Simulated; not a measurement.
Harmonic frequencies (cm⁻¹) at PBE0-D4/def2-TZVP from the program: 70, 75, 89, 90, 122, 219, 246, 303, 464, 470, 567, 593, 840, 927, 933, 1101, 1173, 1194, 1472, 1484, 1500, 2213, 2229, 2250, 3000, 3069, 3105.

Each molecule was computed in one conformer, which needn't be the lowest.

Q: Which molecule is it?
A. `C[CH](C)[SbH2]`
B. `[SiH3][SbH][SiH3]`
C. `C[CH2][SbH2]`
D. `C[O][Sb]([F])[SiH3]`

A: D.

Wall times of runs on species here: PBE0-D4/def2-TZVP vibrational analysis (4 runs), 1.8 to 3 min each. They ran on 2 to 4 threads of Arm Neoverse V1 or Intel Xeon Platinum 8488C (where recorded). Some shared hosts; development build.
